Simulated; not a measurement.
All-electron atom: Te II in [Kr] 4d10 5s1.5 5p3 6p0.5 (fractional occupations, a model configuration). All-electron calculation, scalar-relativistic Kohn-Sham, LDA (Slater exchange, Perdew-Wang correlation), spin-polarised, spherical densities, point nucleus; open shells are filled with parallel spins first (spin-orbit coupling, left out, can overturn this in heavy ions). Program: a radial shooting solver on a logarithmic mesh with Libxc functionals.

Unscreened Slater integrals over Kohn-Sham orbitals (eV). They are taken over the spin-up orbitals. Empty in this configuration: 6s.

integral     value
F0(6p,6p)   3.8721
F2(6p,6p)   2.1248
F0(6p,5p)   4.8730
F2(6p,5p)   1.2157
G0(6p,5p)  0.25172
G2(6p,5p)  0.34135
F0(6p,5s)   4.9629
G1(6p,5s)  0.43098
F0(6p,4d)   5.1861
F2(6p,4d)  0.51992
G1(6p,4d)  0.13536
G3(6p,4d)  0.13098
F0(6p,6s)   4.2423
G1(6p,6s)   2.5596
F0(5p,5p)   10.294
F2(5p,5p)   5.5528
F0(5p,5s)   11.133
G1(5p,5s)   7.3471
F0(5p,4d)   12.895
F2(5p,4d)   3.5496
G1(5p,4d)   1.1622
G3(5p,4d)   1.0577
F0(5p,6s)   5.9301
G1(5p,6s)  0.57503
F0(5s,5s)   12.288
F0(5s,4d)   15.011
G2(5s,4d)   1.9440
F0(5s,6s)   6.0657
G0(5s,6s)  0.30769
F0(4d,4d)   25.270
F2(4d,4d)   12.718
F4(4d,4d)   8.4062
F0(4d,6s)   6.4225
G2(4d,6s)  0.22461
F0(6s,6s)   4.8260

Derived for the open shells (J is the average intra-shell exchange parameter used in DFT+U). 5p: J = F2/5 = 1.111 eV. 6p: J = F2/5 = 0.4250 eV.

Time and hardware: the calculation behind this took 0.34 s of wall time on one thread (processor not recorded).
